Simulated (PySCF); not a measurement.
C$_{4}$H$_{7}$, charge -1, singlet, geometry from GFN2-xTB, with bond 6-5 at 1.25 times its length.

Here is a job for PySCF.
```python
from pyscf import gto, scf

mol = gto.M(
    atom='''
C    -0.19024082    0.13060277    1.42330928
C    -0.00498966    0.11664803    0.05908609
H    -0.28744948    1.05632604    1.97577308
H    -0.20755370   -0.77968074    2.01169741
C     0.08676696    1.20492954   -0.78061181
H     0.19996133    1.06274198   -2.12361359
H    -0.03223483    2.21755638   -0.41733078
C     0.10356375   -1.24871026   -0.60034753
H     0.36600386   -2.02101005    0.12619141
H    -0.84814294   -1.53662037   -1.06173446
H     0.86145311   -1.24857125   -1.38819972
''',
    basis='def2-sv(p)',
    charge=-1,
    verbose=4,
)

mf = scf.RHF(mol)
mf.kernel()
mo_i, mo_e, stable_i, stable_e = mf.stability(internal=True, external=True, return_status=True, nroots=6, tol=1e-6)
print('internally stable:', stable_i, ' externally stable:', stable_e)
if not stable_e:
    umf = mf.to_uhf() if not hasattr(mf, 'xc') else mf.to_uks()
    umf.scf_summary = {}
    umf.kernel(umf.make_rdm1(mo_e, umf.mo_occ))
```

**Question.** What does this run give for the HOMO energy, HOMO-LUMO gap, Mulliken (on the basis functions themselves) charges in atom order, number of basis functions, nuclear repulsion energy?

**Answer.** 
| Property | Result |
|---|---|
| HOMO energy | -0.23 eV |
| HOMO-LUMO gap | 9.75 eV |
| Mulliken (on the basis functions themselves) charges in atom order | C1 -0.54, C2 0.05, H3 0.03, H4 0.03, C5 -0.56, H6 -0.03, H7 0.04, C8 -0.25, H9 0.07, H10 0.08, H11 0.08 |
| number of basis functions | 70 |
| nuclear repulsion energy | 111.9498 Eh |

The LUMO of this anion is unbound, and def2-SV(P) has no diffuse functions, so the gap reflects the basis set: diffuse functions would lower the LUMO and shrink it strongly.
